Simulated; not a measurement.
Q: All-electron atom: the curium ion Cm4+ in [Rn] 5f6. Method: Dirac Kohn-Sham, XLYP, spin-unpolarised, spherical densities, point nucleus; open shells fill j = l - 1/2 first; computed with a radial shooting solver on a logarithmic mesh with Libxc functionals. Some entries of the table are withheld. Estimate them.

| orbital | occ. | eigenvalue (eV) | <r^2> (bohr^2) |
|---|---|---|---|
| 1s1/2 | 2 | (1) | 0.0002309 |
| 2s1/2 | 2 | -24465.74 | 0.003379 |
| 2p1/2 | 2 | -23614.99 | 0.002308 |
| 2p3/2 | 4 | -18868.86 | 0.003469 |
| 3s1/2 | 2 | -6291.908 | 0.02191 |
| 3p1/2 | 2 | -5907.064 | 0.01960 |
| 3p3/2 | 4 | -4801.118 | 0.02568 |
| 3d3/2 | 4 | -4205.878 | 0.01916 |
| 3d5/2 | 6 | -3987.378 | 0.02076 |
| 4s1/2 | 2 | -1674.905 | 0.1007 |
| 4p1/2 | 2 | -1499.732 | (2) |
| 4p3/2 | 4 | -1205.167 | (3) |
| 4d3/2 | 4 | -930.7125 | 0.1245 |
| 4d5/2 | 6 | -877.4237 | 0.1327 |
| 4f5/2 | 6 | -516.0604 | 0.1232 |
| 4f7/2 | 8 | -501.6721 | 0.1271 |
| 5s1/2 | 2 | -412.5363 | 0.4205 |
| 5p1/2 | 2 | (4) | 0.4525 |
| 5p3/2 | 4 | (5) | 0.5724 |
| 5d3/2 | 4 | -166.7653 | 0.7044 |
| 5d5/2 | 6 | -155.7621 | 0.7538 |
| 6s1/2 | 2 | -94.0028 | 1.958 |
| 6p1/2 | 2 | -72.6502 | 2.381 |
| 6p3/2 | 4 | -59.6320 | 3.120 |
| 5f5/2 | 6 | -46.0646 | 1.557 |
| 5f7/2 | 0 | -44.5475 | 1.632 |

A: 
(1) 1s1/2 eigenvalue (eV): -128700.0
(2) 4p1/2 <r^2> (bohr^2): 0.09995
(3) 4p3/2 <r^2> (bohr^2): 0.1265
(4) 5p1/2 eigenvalue (eV): -342.4001
(5) 5p3/2 eigenvalue (eV): -268.8819

The run behind this took 0.3 s on one thread (processor not recorded).
